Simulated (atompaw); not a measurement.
Cutoff test, vanadium (V), PAW (atompaw)

* Element: vanadium
* Generator: atompaw 4.2.0.5
* Type: PAW
* Functional: LDA (PW92)
* Relativity: scalar-relativistic
* Frozen core: [Ne]
* Valence charge: 13
* Reference configuration: 3s2 3p6 3d3 4s0 4p0 (charge +2)
* Partial waves: 3s (bound): rc 1.45 bohr; 4s (bound, empty): rc 1.55 bohr; 3p (bound): rc 1.50 bohr; 4p (bound, empty): rc 1.55 bohr; 3d (bound): rc 1.55 bohr; 3d channel at 0.7 Ry: rc 1.20 bohr
* Local potential: bessel scheme, radius 1.35 bohr
* Core correction: smooth core density matched at 0.90 bohr
* Augmentation charge: sinc compensation charge, radius 1.35 bohr; PAW radius 1.55 bohr; waves and projectors: custom polynom2 7 10 vanderbiltortho

The pseudo-atom Hamiltonian at the reference potential is diagonalised in spherical Bessel functions j_l(qr) that vanish at 20 bohr, with q² up to the cutoff. All-electron valence levels (Ry): 3s -6.3542, 4s -1.3145, 3p -4.4522, 4p -0.9506, 3d -1.5866.

**Question.** How do the lowest levels (Ry) of each channel move with the cutoff, and are there ghosts?

**Answer.**

```csv
cutoff (Ry),s #1,s #2,s #3,p #1,p #2,d #1,d #2,f #1,f #2,Σ f·Δε (mRy)
8,-6.0475,-1.2548,-0.4900,-3.2890,-0.8120,-1.0264,-0.3981,-0.2776,-0.1575,9273.1
18,-6.3518,-1.3140,-0.5070,-4.4229,-0.9475,-1.5472,-0.4835,-0.2778,-0.1579,298.5
35,-6.3541,-1.3144,-0.5072,-4.4511,-0.9505,-1.5834,-0.4925,-0.2778,-0.1579,16.4
55,-6.3541,-1.3144,-0.5072,-4.4514,-0.9505,-1.5844,-0.4929,-0.2778,-0.1579,11.5
90,-6.3542,-1.3144,-0.5072,-4.4516,-0.9506,-1.5849,-0.4930,-0.2778,-0.1579,8.1
140,-6.3542,-1.3144,-0.5072,-4.4519,-0.9506,-1.5854,-0.4931,-0.2778,-0.1579,5.2
230,-6.3542,-1.3144,-0.5072,-4.4521,-0.9506,-1.5863,-0.4933,-0.2778,-0.1579,1.2
400,-6.3542,-1.3144,-0.5072,-4.4522,-0.9506,-1.5865,-0.4938,-0.2778,-0.1579,0.0
```

Result: no extra level below or beside the all-electron valence levels (s, p, d, f tested); 10 mRy is reached at 70 Ry and 1 mRy at 300 Ry.

Time and hardware: the atompaw run behind this needed 4.4 s of wall time on one thread (processor not recorded).
